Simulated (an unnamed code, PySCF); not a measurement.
Te(OH)(NMe2) (C2H7NOTe), SMILES N(C)([Te]O)C. Atoms are numbered in the order given.

```xyz
12

Te     0.6030     0.5009     0.1229
O     -0.5503     2.1256    -0.1685
H     -1.0862     2.2338     0.6275
N     -0.5546    -1.0079    -0.5169
C     -1.6516    -1.4682     0.3026
C     -0.7723    -1.1818    -1.9355
H     -2.5917    -0.9087     0.1220
H     -1.8563    -2.5326     0.0872
H     -1.3979    -1.3808     1.3681
H     -0.9708    -2.2471    -2.1528
H     -1.6336    -0.5966    -2.3138
H      0.1197    -0.8783    -2.5001
```

The structure is a stationary point at PBE0-D3(BJ)/def2-SVP. The structure was generated by enumeration, and PubChem lists no compound with its InChIKey, so it may never have been made. The def2 effective core potentials stand for the cores of Te; spin–orbit coupling is left out. The values are those of a single conformer.

Two levels are set side by side: PBE-D3(BJ)/def2-SVP (unnamed code) and PBE0-D3(BJ)/def2-SVP (unnamed code). Each level has its own optimised geometry; the coordinates shown are those of the second. Frequencies come from the Hessian of PySCF at each geometry. Differences are taken from unrounded values.

```tsv
quantity	PBE0-D3(BJ)
mean bond length (Å)	1.318
bond Te1–O2 (Å)	2.014
bond Te1–N4 (Å)	2.006
bond N4–C5 (Å)	1.445
bond N4–C6 (Å)	1.446
bond O2–H3 (Å)	0.966
bond C5–H7 (Å)	1.109
bond C5–H8 (Å)	1.105
bond C5–H9 (Å)	1.099
bond C6–H10 (Å)	1.105
bond C6–H11 (Å)	1.108
bond C6–H12 (Å)	1.098
highest harmonic wavenumber (cm⁻¹)	3863
mean harmonic wavenumber (cm⁻¹)	1400
zero-point energy (kcal/mol)	60.02
```

Question: What does PBE-D3(BJ) give, and how far is it from PBE0-D3(BJ)? (Estimate from the structure and the level; the computed values follow.)

Answer: 
```json
[
 {"quantity": "mean bond length (Å)", "PBE-D3(BJ)": "1.332", "PBE-D3(BJ) minus PBE0-D3(BJ)": "0.014"},
 {"quantity": "bond Te1–O2 (Å)", "PBE-D3(BJ)": "2.053", "PBE-D3(BJ) minus PBE0-D3(BJ)": "0.040"},
 {"quantity": "bond Te1–N4 (Å)", "PBE-D3(BJ)": "2.036", "PBE-D3(BJ) minus PBE0-D3(BJ)": "0.030"},
 {"quantity": "bond N4–C5 (Å)", "PBE-D3(BJ)": "1.454", "PBE-D3(BJ) minus PBE0-D3(BJ)": "0.009"},
 {"quantity": "bond N4–C6 (Å)", "PBE-D3(BJ)": "1.455", "PBE-D3(BJ) minus PBE0-D3(BJ)": "0.009"},
 {"quantity": "bond O2–H3 (Å)", "PBE-D3(BJ)": "0.979", "PBE-D3(BJ) minus PBE0-D3(BJ)": "0.013"},
 {"quantity": "bond C5–H7 (Å)", "PBE-D3(BJ)": "1.118", "PBE-D3(BJ) minus PBE0-D3(BJ)": "0.009"},
 {"quantity": "bond C5–H8 (Å)", "PBE-D3(BJ)": "1.114", "PBE-D3(BJ) minus PBE0-D3(BJ)": "0.009"},
 {"quantity": "bond C5–H9 (Å)", "PBE-D3(BJ)": "1.107", "PBE-D3(BJ) minus PBE0-D3(BJ)": "0.008"},
 {"quantity": "bond C6–H10 (Å)", "PBE-D3(BJ)": "1.114", "PBE-D3(BJ) minus PBE0-D3(BJ)": "0.009"},
 {"quantity": "bond C6–H11 (Å)", "PBE-D3(BJ)": "1.117", "PBE-D3(BJ) minus PBE0-D3(BJ)": "0.009"},
 {"quantity": "bond C6–H12 (Å)", "PBE-D3(BJ)": "1.106", "PBE-D3(BJ) minus PBE0-D3(BJ)": "0.008"},
 {"quantity": "highest harmonic wavenumber (cm⁻¹)", "PBE-D3(BJ)": "3674", "PBE-D3(BJ) minus PBE0-D3(BJ)": "-189"},
 {"quantity": "mean harmonic wavenumber (cm⁻¹)", "PBE-D3(BJ)": "1349", "PBE-D3(BJ) minus PBE0-D3(BJ)": "-51"},
 {"quantity": "zero-point energy (kcal/mol)", "PBE-D3(BJ)": "57.84", "PBE-D3(BJ) minus PBE0-D3(BJ)": "-2.18"}
]
```

Exact exchange shortens and stiffens bonds; PBE has none. Differences between two approximate levels are no errors against the true value.
